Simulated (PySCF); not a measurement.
C6H18Al2, triplet, at a GFN2-xTB geometry of the parent state (such geometries of metal compounds can be far from the true shape) (a higher spin typed on purpose: for a closed-shell molecule this is an excited state); R2SCAN/STO-3G run with PySCF.

Here is a job for PySCF.
```python
from pyscf import gto, scf, dft

mol = gto.Mole()
mol.atom = '''
    Al    1.30599286   -0.08017043    0.01531952
    Al   -1.30736657    0.08023569    0.00588035
    C     0.00057268    1.71120232   -0.42557750
    H     0.86744926    2.19976684    0.04693203
    H    -0.82879450    2.41348977   -0.24263671
    H     0.18047921    1.76550910   -1.50893771
    C     1.89649840    0.01391851    1.91168288
    H     1.99810478   -0.96473637    2.39113939
    H     1.23044911    0.59948281    2.55325096
    H     2.88311713    0.48529869    1.98551552
    C     2.64066906   -0.01671190   -1.46120642
    H     3.37124156   -0.82816706   -1.36730248
    H     3.23062863    0.90714505   -1.45569230
    H     2.22105639   -0.10462188   -2.46943529
    C     0.00123207   -1.70726679   -0.44013061
    H    -0.86805000   -2.19964010    0.02397886
    H     0.82957574   -2.41122777   -0.25911420
    H    -0.17327223   -1.75234429   -1.52479733
    C    -1.90585777   -0.03170777    1.89851792
    H    -2.87645765   -0.53576786    1.96889671
    H    -2.04230282    0.94360784    2.37617745
    H    -1.22317578   -0.59380582    2.54360432
    C    -2.63190575    0.03050754   -1.48011790
    H    -3.22091924   -0.89390715   -1.48852803
    H    -2.20460380    0.12908879   -2.48414934
    H    -3.36391944    0.84032987   -1.38351006
'''
mol.basis = 'sto-3g'
mol.spin = 2
mol.verbose = 4
mol.build()

mf = dft.UKS(mol)
mf.xc = 'r2scan'
mf.kernel()
```

### Question
Predict the main parts of the log of this PySCF run.

### Answer

```
PySCF version 2.14.0

[INPUT] verbose = 4
[INPUT] num. atoms = 26
[INPUT] num. electrons = 80
[INPUT] charge = 0
[INPUT] spin (= nelec alpha-beta = 2S) = 2
[INPUT] symmetry False subgroup None
[INPUT] Mole.unit = angstrom
[INPUT] Symbol           X                Y                Z      unit          X                Y                Z       unit  Magmom
[...]
nuclear repulsion = 535.656794882621
number of shells = 46
number of NR pGTOs = 198
number of NR cGTOs = 66
basis = sto-3g
ecp = {}

******** <class 'pyscf.dft.uks.UKS'> ********
method = UKS
initial guess = minao
damping factor = 0
level_shift factor = 0
DIIS = <class 'pyscf.scf.diis.CDIIS'>
diis_start_cycle = 1
diis_space = 8
diis_damp = 0
SCF conv_tol = 1e-09
SCF conv_tol_grad = None
SCF max_cycles = 50
direct_scf = True
direct_scf_tol = 1e-13
number electrons alpha = 41  beta = 39
XC library pyscf.dft.libxc version 7.1.2
    S. Lehtola, C. Steigemann, M. J. T. Oliveira, and M. A. L. Marques,  SoftwareX 7, 1–5 (2018)
XC functionals = r2scan
    J. W. Furness, A. D. Kaplan, J. Ning, J. P. Perdew, and J. Sun,  J. Phys. Chem. Lett. 11, 8208–8215 (2020)
    J. W. Furness, A. D. Kaplan, J. Ning, J. P. Perdew, and J. Sun,  J. Phys. Chem. Lett. 11, 9248–9248 (2020)
    J. W. Furness, A. D. Kaplan, J. Ning, J. P. Perdew, and J. Sun,  J. Phys. Chem. Lett. 11, 8208–8215 (2020)
    J. W. Furness, A. D. Kaplan, J. Ning, J. P. Perdew, and J. Sun,  J. Phys. Chem. Lett. 11, 9248–9248 (2020)
radial grids:
    Treutler-Ahlrichs [JCP 102, 346 (1995); DOI:10.1063/1.469408] (M4) radial grids

becke partition: Becke, JCP 88, 2547 (1988); DOI:10.1063/1.454033
pruning grids: <function nwchem_prune>
grids dens level: 3
symmetrized grids: False
atomic radii adjust function: <function treutler_atomic_radii_adjust>
small_rho_cutoff = 0
Set gradient conv threshold to 3.16228e-05
tot grids = 299616
init E= -714.975808403345

cycle= 1 E= -715.10759353354  delta_E= -0.132  |g|= 0.46  |ddm|= 4.26

cycle= 2 E= -715.000473917143  delta_E= 0.107  |g|= 0.573  |ddm|= 3.55

cycle= 3 E= -715.170182611753  delta_E= -0.17  |g|= 0.297  |ddm|= 3.37

cycle= 4 E= -715.236687528234  delta_E= -0.0665  |g|= 0.119  |ddm|= 1.29

cycle= 5 E= -715.175808564176  delta_E= 0.0609  |g|= 0.228  |ddm|= 1.28

cycle= 6 E= -715.14953224884  delta_E= 0.0263  |g|= 0.257  |ddm|= 1.25

cycle= 7 E= -715.243096239896  delta_E= -0.0936  |g|= 0.085  |ddm|= 1.35

cycle= 8 E= -715.244622106555  delta_E= -0.00153  |g|= 0.0748  |ddm|= 0.321

cycle= 9 E= -715.21636072199  delta_E= 0.0283  |g|= 0.164  |ddm|=  1.1

cycle= 10 E= -715.248260974176  delta_E= -0.0319  |g|= 0.0469  |ddm|= 1.05

cycle= 11 E= -715.210333841257  delta_E= 0.0379  |g|= 0.178  |ddm|=  1.1

cycle= 12 E= -715.210114530784  delta_E= 0.000219  |g|= 0.179  |ddm|= 0.0325

cycle= 13 E= -715.228900814459  delta_E= -0.0188  |g|= 0.136  |ddm|= 0.32

cycle= 14 E= -715.21375875086  delta_E= 0.0151  |g|= 0.171  |ddm|= 0.263

cycle= 15 E= -715.207366601172  delta_E= 0.00639  |g|= 0.184  |ddm|= 0.169

cycle= 16 E= -715.234797910518  delta_E= -0.0274  |g|= 0.117  |ddm|= 0.439

cycle= 17 E= -715.229631300324  delta_E= 0.00517  |g|= 0.132  |ddm|= 0.107

cycle= 18 E= -715.250763097941  delta_E= -0.0211  |g|= 0.0208  |ddm|= 0.692

cycle= 19 E= -715.237098630629  delta_E= 0.0137  |g|= 0.107  |ddm|= 0.561

cycle= 20 E= -715.239114287122  delta_E= -0.00202  |g|= 0.0994  |ddm|= 0.479

cycle= 21 E= -715.245379217592  delta_E= -0.00626  |g|= 0.07  |ddm|= 0.15

cycle= 22 E= -715.24673676834  delta_E= -0.00136  |g|= 0.0612  |ddm|= 0.0555

cycle= 23 E= -715.250084939208  delta_E= -0.00335  |g|= 0.0316  |ddm|= 0.147

cycle= 24 E= -715.250357879888  delta_E= -0.000273  |g|= 0.0277  |ddm|= 0.0581

cycle= 25 E= -715.251282035506  delta_E= -0.000924  |g|= 0.00461  |ddm|= 0.129

cycle= 26 E= -715.251305653711  delta_E= -2.36e-05  |g|= 0.00275  |ddm|= 0.0376

cycle= 27 E= -715.25130414133  delta_E= 1.51e-06  |g|= 0.003  |ddm|= 0.00886

cycle= 28 E= -715.251312741423  delta_E= -8.6e-06  |g|= 0.00141  |ddm|= 0.0094

cycle= 29 E= -715.251315368878  delta_E= -2.63e-06  |g|= 0.000962  |ddm|= 0.0175

cycle= 30 E= -715.251314597093  delta_E= 7.72e-07  |g|= 0.00125  |ddm|= 0.00263

cycle= 31 E= -715.251313178145  delta_E= 1.42e-06  |g|= 0.00172  |ddm|= 0.0129

cycle= 32 E= -715.251311825913  delta_E= 1.35e-06  |g|= 0.00108  |ddm|= 0.0434

cycle= 33 E= -715.251310449696  delta_E= 1.38e-06  |g|= 0.0015  |ddm|= 0.0147

cycle= 34 E= -715.25130203686  delta_E= 8.41e-06  |g|= 0.00293  |ddm|= 0.0353

cycle= 35 E= -715.251311995601  delta_E= -9.96e-06  |g|= 0.000377  |ddm|= 0.0209

cycle= 36 E= -715.251312152642  delta_E= -1.57e-07  |g|= 0.00013  |ddm|= 0.00451

cycle= 37 E= -715.251312136725  delta_E= 1.59e-08  |g|= 0.000143  |ddm|= 0.00553

cycle= 38 E= -715.251312157721  delta_E= -2.1e-08  |g|= 4.98e-05  |ddm|= 0.00165

cycle= 39 E= -715.251312160384  delta_E= -2.66e-09  |g|= 1.13e-05  |ddm|= 0.000502

cycle= 40 E= -715.251312160416  delta_E= -3.18e-11  |g|= 9.94e-06  |ddm|= 0.000203

Extra cycle  E= -715.251312068401  delta_E= 9.2e-08  |g|= 0.000276  |ddm|= 0.00153
SCF not converged.
SCF energy = -715.251312068401 after 50 cycles  <S^2> = 2.0059743  2S+1 = 3.0039802
```

Convergence was not reached.
